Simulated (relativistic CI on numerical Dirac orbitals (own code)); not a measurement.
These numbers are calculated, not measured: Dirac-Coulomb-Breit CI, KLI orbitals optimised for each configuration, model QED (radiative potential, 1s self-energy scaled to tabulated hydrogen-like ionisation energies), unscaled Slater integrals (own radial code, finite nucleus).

CI space (outside the closed core [Ne]): 3s2.3p6, 3s2.3p5.3d, 3s.3p6.3d, 3s2.3p5.4s, 3s2.3p5.4p, 3s2.3p5.4d, 3s2.3p5.4f, 3s.3p6.4s, 3p6.3d.4p, 3s.3p6.4p, 3s.3p6.4d, 3s.3p6.4f, 3s2.3p5.5s, 3s2.3p5.5p, 3s2.3p5.5d, 3s2.3p5.5f, 3s2.3p5.5g, 3s.3p6.5s, 3s.3p6.5p, 3s2.3p5.6s, 3s.3p6.5d, 3p6.3d2, 3p5.3d3, 3p5.3d2.4s, 3p5.3d2.4p, 3p5.3d2.4d, 3p5.3d2.4f, 3p6.3d.4s, 3p5.3d.4s2, 3p5.3d.4s.4p, 3p5.3d.4s.4d, 3p5.3d.4s.4f, 3p6.4s2, 3p5.4s2.4p, 3p5.4s2.4d, 3p5.4s2.4f. Double excitations out of closed p, d and f shells are left out; levels of such configurations are missing from the list, as are those of other unlisted configurations, and high levels can miss mixing partners. These lack a partner that the ground configuration has and come out too high: 3s2.3p5.5s, 3s2.3p5.5p, 3s2.3p5.5d, 3s2.3p5.5f, 3s2.3p5.5g.

At this charge energies of transitions that change n are usually good to better than 1 %, and those within a shell (Δn = 0) to a few per cent.

Outline of the computed level scheme of Rn LXIX. Lowest level of each configuration: 3s2.3p6 1S_0 at 0.00 eV; 3s2.3p5.3d 3P°_0 at 288.99 eV; 3s.3p6.3d 3D_1 at 1302.58 eV; 3p6.3d2 3F_2 at 2625.20 eV; 3p5.3d3 3D°_2 at 2919.17 eV.

Some strong electric-dipole decays among the lowest 45 levels: 3s2.3p5.3d 3D°_1 → 3s2.3p6 1S_0 (1.2e+13 s⁻¹); 3s.3p6.3d 3D_2 → 3s2.3p5.3d 3F°_3 (1.2e+13 s⁻¹); 3s.3p6.3d 3D_3 → 3s2.3p5.3d 3F°_4 (1.1e+13 s⁻¹); 3s.3p6.3d 3D_1 → 3s2.3p5.3d 3D°_2 (6.9e+12 s⁻¹); 3s.3p6.3d 3D_1 → 3s2.3p5.3d 3P°_1 (6.7e+12 s⁻¹); 3s.3p6.3d 1D_2 → 3s2.3p5.3d 1D°_2 (6.6e+12 s⁻¹); 3s.3p6.3d 3D_3 → 3s2.3p5.3d 3D°_3 (4.4e+12 s⁻¹); 3s.3p6.3d 3D_2 → 3s2.3p5.3d 3D°_2 (4.1e+12 s⁻¹).

LS names give the leading component of a level, which can be under half, so a name can repeat, a term be missing and a line seem to break the LS rules.

Cost: the calculation behind this took 6.2 s on one thread of Arm Neoverse N1. The host was shared with other jobs, which can slow a run.
